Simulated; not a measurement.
Reaction (hydrogenolysis of a B–N bond): `NB(O)CO` + H₂ → `OBCO` + NH₃

Computed with an electronic-structure code on PBE0-D4/def2-TZVP structures; ΔE is electronic, products minus reactants. CBS: MP2 limit from def2 TZ/QZ plus the TZ coupled-cluster correction, frozen cores. This one scheme is used for every species. Functionals use def2-TZVPP. HSE06 is defined as in plane-wave codes. One conformer a species, not always the lowest.

`NB(O)CO`:

Z-matrix (Å, degrees):
```
C
O 1 1.416
B 1 1.582 2 114.0
H 1 1.100 2 109.1 3 122.7
H 1 1.100 2 109.0 3 -122.7
H 2 0.962 1 107.2 3 -0.5
O 3 1.375 1 115.0 2 0.5
N 3 1.405 1 122.0 2 -179.5
H 7 0.958 3 115.9 1 -180.0
H 8 1.004 3 122.0 1 0.0
H 8 1.005 3 124.8 1 -179.9
```

H₂:

Z-matrix (Å, degrees):
```
H
H 1 0.746
```

`OBCO`:

Cartesian coordinates in Å:
```
O -1.113 0.874 -0.619
B 0.122 0.774 -0.067
C 0.591 -0.652 0.358
O -0.328 -1.699 0.120
H -1.368 1.765 -0.868
H 0.810 1.748 0.082
H 1.543 -0.870 -0.153
H 0.855 -0.626 1.427
H -1.112 -1.314 -0.281
```

NH₃:

Cartesian coordinates in Å:
```
N -0.255 -0.109 -0.048
H 0.380 -0.284 -0.817
H -0.294 0.894 0.083
H 0.169 -0.501 0.783
```

```tsv
level	ΔE (kJ/mol)
PBE-D4	81.1
PBE0-D4	80.7
HSE06	77.0
CCSD/def2-TZVPP	76.4
```

Task: What does CCSD(T)/CBS give? (Best estimate.)

Result: The calculation gave: +79.5 kJ/mol. The listed levels differ from it by 1.6, 1.2, -2.5, -3.1 kJ/mol.

Largest T1 diagnostic among the species: 0.012.

At CCSD(T), def2-SVP lies +6.7 kJ/mol from the extrapolated value and def2-TZVPP −0.3 kJ/mol. In def2-TZVPP, CCSD(T) changes the Hartree–Fock value by +11.3 kJ/mol (the triples alone add +2.8 kJ/mol) and MP2 changes it by +16.1 kJ/mol.

CCSD(T)/CBS has its own doubt, a few kJ/mol and more with outer-core shells, so smaller differences from it don't rank the levels.

Wall times of runs on species here (2 to 11 atoms): PBE0-D4/def2-TZVPP single point (4 runs), 0.05 to 2.3 s each; CCSD(T)/def2-SVP single point (4 runs), 0.1 to 4.8 s each; PBE-D4/def2-TZVPP single point (4 runs), 0.1 to 2.1 s each; PBE0-D4/def2-TZVP relaxation (4 runs), 0.15 to 49 s each; CCSD(T)/def2-TZVPP single point (4 runs), 0.1 s to 2.3 min each; PBE0-D4/def2-TZVP vibrational analysis (4 runs), 0.15 s to 1.9 min each. They ran on 2 to 4 threads of AMD EPYC 7R13 or Arm Neoverse V2 (where recorded). Some hosts were shared with other jobs. The program was a development build.
